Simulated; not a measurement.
Results of a calculation; reference values are marked as such.
Question: The berkelium ion Bk4+, [Rn] 5f7. Code: a radial shooting solver on a logarithmic mesh with Libxc functionals. Model: non-relativistic Kohn-Sham, exchange-only B88, spin-polarised, spherical densities, point nucleus. Every spin shell is full or empty, so the densities are truly spherical. Functionals are evaluated on that one density, not self-consistently. Rank these exchange functionals by their error against the exact value of the orbitals, and give that value: LDA, revPBE, RPBE, PW91, OPTX, AM05, SOGGA, B86b, G96, TPSS, SCAN, MS2, Tao-Mo, TASK, MVS.

Answer: Exact: -469.217 hartree. From best to worst, with 100 (|E| - |E exact|)/|E exact| (equal figures are ties): SCAN -0.01, PW91 +0.02, MVS +0.03, B86b -0.03, RPBE -0.24, revPBE -0.27, G96 +0.46, TPSS -0.49, MS2 -0.69, Tao-Mo -0.84, SOGGA -1.68, TASK -1.69, OPTX +2.10, AM05 -3.34, LDA -3.50.

The calculation behind this needed 0.46 s (wall time) on one thread (processor not recorded).
